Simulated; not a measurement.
(Cl2In-mu-OiPr)2 (C6H14Cl4In2O2). The state is a triplet with charge 0. Geometry PBE-D4/def2-SVP, that of the neutral singlet.

```xyz
28

In   -1.6488   -0.0393   -0.8540
Cl   -3.0508    1.7381   -0.1891
Cl   -2.4441   -1.6954   -2.3314
O    -0.5136   -0.8617    0.7734
C    -0.8674   -2.0361    1.5424
C    -0.1464   -1.9651    2.8835
C    -2.3849   -2.0894    1.6763
In    1.5011   -0.3284    0.2443
Cl    2.6689   -2.2642   -0.4222
Cl    2.5002    1.2761    1.6585
O     0.3570    0.5631   -1.3443
C     0.7774    1.7448   -2.0719
C     0.4523    3.0121   -1.2877
C     2.2610    1.6001   -2.3908
H    -0.5194   -2.9372    0.9858
H    -0.3686   -2.8607    3.4972
H     0.9551   -1.9305    2.7441
H    -0.4551   -1.0611    3.4462
H    -2.6966   -2.9654    2.2793
H    -2.8656   -2.1968    0.6803
H    -2.7678   -1.1723    2.1696
H     0.2027    1.7352   -3.0263
H     0.7376    3.9132   -1.8675
H    -0.6313    3.0778   -1.0641
H     1.0091    3.0268   -0.3278
H     2.4635    0.6484   -2.9204
H     2.6120    2.4359   -3.0284
H     2.8628    1.6321   -1.4548
```

In the def2 sets In takes a core potential; there is no spin–orbit coupling. Single mean-field runs in def2-TZVP are fitted with def2-universal-jkfit. At PBE-D4/def2-TZVP, r2SCAN-D4/def2-TZVP the gap within one spin of the charge 0 triplet nearly closes, so an electron or hole may be smeared out by delocalisation error. At PBE0-D4/def2-TZVP a singlet of charge 0 lies 4.92 eV below the triplet at the same geometry.

Question: Estimate the α-spin orbital energies around the gap (eV) with PBE-D4/def2-TZVP, r2SCAN-D4/def2-TZVP, PBE0-D4/def2-TZVP.

Answer: 
```tsv
orbital	PBE-D4/def2-TZVP	r2SCAN-D4/def2-TZVP	PBE0-D4/def2-TZVP
HOMO−5	-7.67	-8.01	-8.93
HOMO−4	-7.63	-7.97	-8.82
HOMO−3	-7.58	-7.92	-8.80
HOMO−2	-7.57	-7.91	-8.75
HOMO−1	-7.53	-7.87	-8.72
HOMO	-3.49	-3.45	-3.98
LUMO	-2.64	-2.55	-2.10
LUMO+1	-1.23	-1.04	-0.60
LUMO+2	-0.33	-0.06	0.33
LUMO+3	-0.27	0.03	0.39
LUMO+4	-0.20	0.12	0.49
LUMO+5	0.19	0.74	0.88
β HOMO	-7.40	-7.69	-8.60
β LUMO	-7.37	-7.65	-7.51
```

Wall times with 28 atoms in the input: PBE-D4/def2-TZVP single point, 15 s; r2SCAN-D4/def2-TZVP single point, 21 s; PBE0-D4/def2-TZVP single point, 23 s. They ran on one NVIDIA H100 GPU, with 2 threads of AMD EPYC 7R13. Launch command: `dft run in.yaml --threads 2 --pin off --events-out ev --progress --plain --max-ram 32768MiB --backend cuda --devices 0, --max-vram 18GiB`. The times give a sense of scale, and aren't a controlled comparison. The hosts and some GPUs were shared, and the program was a development build.
